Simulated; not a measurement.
Consider the formal exchange of groups at the Al–Si bond: `BOB[SiH2][AlH2]` + `OC1CC1` → `O[C]1([AlH2])CC1` + `BOB[SiH3]`.

Computed with an electronic-structure code on PBE0-D4/def2-TZVP structures; ΔE is electronic, products minus reactants. CCSD(T)/CBS adds triple-zeta CCSD(T) − MP2 to the extrapolated MP2 energy (def2 sets, frozen cores). Functionals use def2-TZVPP. One conformer a species, not always the lowest.

Is it downhill or uphill in electronic energy at CCSD(T)/CBS, and by how much? (An estimate is asked.)

The calculation gave: Uphill: ΔE = +6.2 kcal/mol.

What do these levels give: PBE-D4, PBE0-D4, ωB97X-V, PBE, r2SCAN, PBE0, MP2/def2-TZVPP, SCS-MP2/def2-TZVPP, HF/def2-QZVPP, MP2/def2-QZVPP, HF/CBS(def2), MP2/CBS(def2)? (An estimate is asked.)

The program gave: PBE-D4 12.5, PBE0-D4 11.0, ωB97X-V 6.7, PBE 12.9, r2SCAN 10.0, PBE0 11.3, MP2/def2-TZVPP 4.1, SCS-MP2/def2-TZVPP 3.7, HF/def2-QZVPP 4.8, MP2/def2-QZVPP 4.0, HF/CBS(def2) 4.8, MP2/CBS(def2) 4.1 kcal/mol.

Largest T1 diagnostic among the species: 0.017.

From PBE to PBE0 (25 % exact exchange), in def2-TZVPP and without D4, ΔE moves by −1.7 kcal/mol.

Wall times of runs on species here (10 to 12 atoms): PBE-D4/def2-TZVPP single point (4 runs), 1.2 to 2.9 s each; PBE0-D4/def2-TZVP vibrational analysis (3 runs), 50 s to 2.3 min each. They ran on 2 to 4 threads of various Arm Neoverse and Intel Xeon processors (where recorded). Some hosts were shared, so the times are rough. The program was a development build.
